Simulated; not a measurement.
# Nudged elastic band run: H6OSn

The input (input.yaml):

```yaml
crystal:
  periodic: [false, false, false]
  atoms:
    - { symbol: Sn, position_ang: [-0.364475, 0.475206, -0.295454] }
    - { symbol: O, position_ang: [0.065972, -0.172736, 1.518317] }
    - { symbol: H, position_ang: [-0.708577, -0.304156, 2.069628] }
    - { symbol: H, position_ang: [1.165117, 0.662184, -1.008837] }
    - { symbol: H, position_ang: [-1.209725, 1.954896, -0.150401] }
    - { symbol: H, position_ang: [-1.326728, -0.703209, -1.075471] }
    - { symbol: H, position_ang: [1.848696, -2.838386, 2.309414] }
    - { symbol: H, position_ang: [1.496121, -2.201199, 2.131606] }
basis:
  gaussian: { orbitals: def2-TZVP }
hamiltonian:
  xc: pbe0
neb:
  order_check: false
  images: 7
  f_tol: 0.05
  max_iterations: 60
  final_atoms:
    - { symbol: Sn, position_ang: [0.46602085, 0.06494121, -0.44866924] }
    - { symbol: O, position_ang: [-0.4022179, -0.79379341, 2.4993551] }
    - { symbol: H, position_ang: [-1.24608098, -1.25036915, 2.53779233] }
    - { symbol: H, position_ang: [0.96305525, 0.4707379, -2.03885842] }
    - { symbol: H, position_ang: [0.19528671, 1.50592899, 0.41036696] }
    - { symbol: H, position_ang: [-0.9623144, -0.85592779, -0.57571466] }
    - { symbol: H, position_ang: [1.71329883, -0.85483815, 0.26046776] }
    - { symbol: H, position_ang: [0.23935265, -1.41407961, 2.85406216] }
  initial_path:
    images:
      - { positions_ang: [[-0.364475, 0.475206, -0.295454], [0.065972, -0.172736, 1.518317], [-0.708577, -0.304156, 2.069628], [1.165117, 0.662184, -1.008837], [-1.209725, 1.954896, -0.150401], [-1.326728, -0.703209, -1.075471], [1.848696, -2.838386, 2.309414], [1.496121, -2.201199, 2.131606]] }
      - { positions_ang: [[-0.27916411, 0.37172411, -0.21073274], [0.06430137, -0.16710714, 1.72429969], [-0.74105259, -0.34346522, 2.22336752], [1.27279146, 0.52526042, -0.90463053], [-1.12188875, 1.84819262, -0.20626505], [-1.21190215, -0.85230437, -0.96502528], [1.65117566, -2.5306706, 1.85643295], [1.33214011, -1.97902982, 1.98135544]] }
      - { positions_ang: [[-0.19385321, 0.26824223, -0.12601149], [0.06263073, -0.16147828, 1.93028239], [-0.77352819, -0.38277445, 2.37710704], [1.38046593, 0.38833683, -0.80042405], [-1.0340525, 1.74148924, -0.26212911], [-1.09707629, -1.00139973, -0.85457957], [1.45365532, -2.2229552, 1.40345191], [1.16815922, -1.75686064, 1.83110488]] }
      - { positions_ang: [[-0.10854232, 0.16476034, -0.04129023], [0.0609601, -0.15584942, 2.13626508], [-0.80600378, -0.42208367, 2.53084657], [1.48814039, 0.25141325, -0.69621758], [-0.94621625, 1.63478585, -0.31799316], [-0.98225044, -1.1504951, -0.74413385], [1.25613498, -1.91523979, 0.95047086], [1.00417833, -1.53469146, 1.68085431]] }
      - { positions_ang: [[-0.02323143, 0.06127845, 0.04343102], [0.05928946, -0.15022056, 2.34224778], [-0.83847937, -0.46139289, 2.68458609], [1.59581485, 0.11448966, -0.59201111], [-0.85838, 1.52808247, -0.37385721], [-0.86742459, -1.29959047, -0.63368813], [1.05861464, -1.60752439, 0.49748981], [0.84019744, -1.31252227, 1.53060375]] }
      - { positions_ang: [[0.09908164, 0.06219414, -0.07959404], [-0.05608738, -0.31111377, 2.38152461], [-0.94037977, -0.65863696, 2.64788765], [1.43762495, 0.20355172, -0.95372294], [-0.59496332, 1.5225441, -0.17780117], [-0.89114704, -1.1886748, -0.61919476], [1.22228568, -1.41935283, 0.4382343], [0.68998624, -1.33791161, 1.86146835]] }
      - { positions_ang: [[0.22139471, 0.06310983, -0.20261911], [-0.17146422, -0.47200699, 2.42080144], [-1.04228018, -0.85588102, 2.61118921], [1.27943505, 0.29261378, -1.31543476], [-0.33154665, 1.51700573, 0.01825487], [-0.9148695, -1.07775913, -0.60470139], [1.38595673, -1.23118127, 0.37897878], [0.53977505, -1.36330094, 2.19233296]] }
      - { positions_ang: [[0.34370778, 0.06402552, -0.32564418], [-0.28684106, -0.6329002, 2.46007827], [-1.14418058, -1.05312509, 2.57449077], [1.12124515, 0.38167584, -1.67714659], [-0.06812997, 1.51146736, 0.21431092], [-0.93859195, -0.96684346, -0.59020802], [1.54962778, -1.04300971, 0.31972327], [0.38956385, -1.38869027, 2.52319756]] }
      - { positions_ang: [[0.46602085, 0.06494121, -0.44866924], [-0.4022179, -0.79379341, 2.4993551], [-1.24608098, -1.25036915, 2.53779233], [0.96305525, 0.4707379, -2.03885842], [0.19528671, 1.50592899, 0.41036696], [-0.9623144, -0.85592779, -0.57571466], [1.71329883, -0.85483815, 0.26046776], [0.23935265, -1.41407961, 2.85406216]] }
```

Command:

```bash
$ dft run input.yaml --threads 4 --pin off --max-ram 5120MiB --backend cpu --events-out ev --progress --plain --runs-dir out
```

Output, in part (warnings, iteration lines, the closing report on the highest movable image, with atoms numbered from 0):

```
NEB end point (image 0): max|allowed force component| = 2.971e-2 eV/Å (the criterion of neb.relax_end_points is 1.000e-2)
NEB end point (image 8): max|allowed force component| = 8.739e-3 eV/Å (the criterion of neb.relax_end_points is 1.000e-2)
NEB iter   1: max|band force component| = 4.243e0 eV/Å  barrier→ = 2.9484 eV  barrier← = 3.1251 eV  Δτ_max = 0.2000 Å  (223 SCF iters)
NEB iter   2: max|band force component| = 2.302e0 eV/Å  barrier→ = 1.5979 eV  barrier← = 1.7746 eV  Δτ_max = 0.2000 Å  (216 SCF iters)
NEB iter   3: max|band force component| = 2.115e0 eV/Å  barrier→ = 1.2321 eV  barrier← = 1.4088 eV  Δτ_max = 0.1559 Å  (207 SCF iters)
NEB iter   4: max|band force component| = 1.048e0 eV/Å  barrier→ = 1.0200 eV  barrier← = 1.1967 eV  Δτ_max = 0.0979 Å  (198 SCF iters)
NEB iter   5: max|band force component| = 6.722e-1 eV/Å  barrier→ = 1.0522 eV  barrier← = 1.2289 eV  CI = image 4  Δτ_max = 0.1709 Å  (200 SCF iters)
NEB iter   6: max|band force component| = 1.023e0 eV/Å  barrier→ = 1.3551 eV  barrier← = 1.5319 eV  CI = image 4  Δτ_max = 0.0873 Å  (202 SCF iters)
NEB iter   7: max|band force component| = 1.276e0 eV/Å  barrier→ = 1.5025 eV  barrier← = 1.6793 eV  CI = image 4  Δτ_max = 0.0899 Å  (199 SCF iters)
NEB iter   8: max|band force component| = 9.594e-1 eV/Å  barrier→ = 1.5057 eV  barrier← = 1.6824 eV  CI = image 4  Δτ_max = 0.0844 Å  (200 SCF iters)
NEB iter   9: max|band force component| = 3.889e-1 eV/Å  barrier→ = 1.4440 eV  barrier← = 1.6207 eV  CI = image 4  Δτ_max = 0.0595 Å  (201 SCF iters)
NEB iter  10: max|band force component| = 1.720e-1 eV/Å  barrier→ = 1.4291 eV  barrier← = 1.6058 eV  CI = image 4  Δτ_max = 0.1620 Å  (193 SCF iters)
NEB iter  11: max|band force component| = 3.026e-1 eV/Å  barrier→ = 1.4258 eV  barrier← = 1.6025 eV  CI = image 4  Δτ_max = 0.0804 Å  (200 SCF iters)
NEB iter  12: max|band force component| = 2.327e-1 eV/Å  barrier→ = 1.4235 eV  barrier← = 1.6003 eV  CI = image 4  Δτ_max = 0.0504 Å  (190 SCF iters)
NEB iter  13: max|band force component| = 1.413e-1 eV/Å  barrier→ = 1.4208 eV  barrier← = 1.5975 eV  CI = image 4  Δτ_max = 0.0866 Å  (189 SCF iters)
NEB iter  14: max|band force component| = 2.904e-1 eV/Å  barrier→ = 1.4177 eV  barrier← = 1.5944 eV  CI = image 4  Δτ_max = 0.0430 Å  (188 SCF iters)
NEB iter  15: max|band force component| = 1.264e-1 eV/Å  barrier→ = 1.4171 eV  barrier← = 1.5938 eV  CI = image 4  Δτ_max = 0.0855 Å  (194 SCF iters)
NEB iter  16: max|band force component| = 1.348e-1 eV/Å  barrier→ = 1.4166 eV  barrier← = 1.5934 eV  CI = image 4  Δτ_max = 0.0430 Å  (191 SCF iters)
NEB iter  17: max|band force component| = 1.692e-1 eV/Å  barrier→ = 1.4163 eV  barrier← = 1.5930 eV  CI = image 4  Δτ_max = 0.0215 Å  (191 SCF iters)
NEB iter  18: max|band force component| = 9.922e-2 eV/Å  barrier→ = 1.4161 eV  barrier← = 1.5928 eV  CI = image 4  Δτ_max = 0.0216 Å  (197 SCF iters)
NEB iter  19: max|band force component| = 3.739e-1 eV/Å  barrier→ = 1.4160 eV  barrier← = 1.5927 eV  CI = image 4  Δτ_max = 0.0108 Å  (198 SCF iters)
NEB iter  20: max|band force component| = 1.698e-1 eV/Å  barrier→ = 1.4160 eV  barrier← = 1.5927 eV  CI = image 4  Δτ_max = 0.0215 Å  (177 SCF iters)
NEB iter  21: max|band force component| = 1.065e-1 eV/Å  barrier→ = 1.4160 eV  barrier← = 1.5927 eV  CI = image 4  Δτ_max = 0.0215 Å  (177 SCF iters)
NEB iter  22: max|band force component| = 6.525e-2 eV/Å  barrier→ = 1.4160 eV  barrier← = 1.5927 eV  CI = image 4  Δτ_max = 0.0215 Å  (177 SCF iters)
NEB iter  23: max|band force component| = 4.088e-2 eV/Å  barrier→ = 1.4160 eV  barrier← = 1.5927 eV  CI = image 4  Δτ_max = 0.0000 Å  (397 SCF iters)
Total energy: -7972.57937745 eV, -292.9868881128 hartree
Atom 0 at     0.065358    -0.109562    -0.086801 Å, force    -0.000986    -0.000469    -0.001627 eV/Å
Atom 1 at     0.154448    -0.201762     2.083983 Å, force     0.003196     0.005643     0.002083 eV/Å
Atom 2 at    -0.649418    -0.226408     2.616894 Å, force     0.000819    -0.004558    -0.002746 eV/Å
Atom 3 at     1.554426     0.323680    -0.784666 Å, force    -0.000079    -0.000017     0.000310 eV/Å
Atom 4 at    -0.902436     1.304152     0.080988 Å, force    -0.000166     0.000514     0.000140 eV/Å
Atom 5 at    -0.868450    -1.258056    -0.935982 Å, force    -0.000150     0.000177    -0.000272 eV/Å
Atom 6 at     0.982696    -1.737661     0.841874 Å, force     0.000622    -0.000638     0.000574 eV/Å
Atom 7 at     0.629777    -1.221783     1.682512 Å, force    -0.003256    -0.000651     0.001539 eV/Å
Dipole moment:    -0.300384     0.030892     0.029046 e Å
```

The run converged. Neighbouring images differ by up to 1.3 eV, so the band resolves the path poorly. A vibrational analysis at the climbing image gives one clearly imaginary mode, 1350i cm⁻¹: a first-order saddle point. The orbitals stay closed-shell, which can raise the energy where a bond breaks towards radicals; this wasn't checked here.

Final band (atoms are numbered from 1 in the order of the input):

```tsv
image	path coordinate (Å)	energy (eV)	Sn1–O2 (Å)	H7–H8 (Å)	Sn1–H7 (Å)
0	0.00	0.00	1.97	0.75	4.76
1	0.93	0.00	1.97	0.75	4.22
2	1.87	0.01	1.97	0.75	3.55
3	2.80	0.25	1.99	0.76	2.72
4	3.73	1.42	2.17	1.05	2.09
5	4.98	0.08	3.10	1.70	1.72
6	6.24	-0.12	4.01	2.18	1.71
7	7.49	-0.14	3.46	2.56	1.71
8	8.75	-0.18	3.19	3.04	1.70
```

The run took 2.6 min on 4 threads of Intel(R) Xeon(R) Platinum 8375C CPU @ 2.90GHz (Ice Lake) (shared host), peak memory 0.23 GiB.
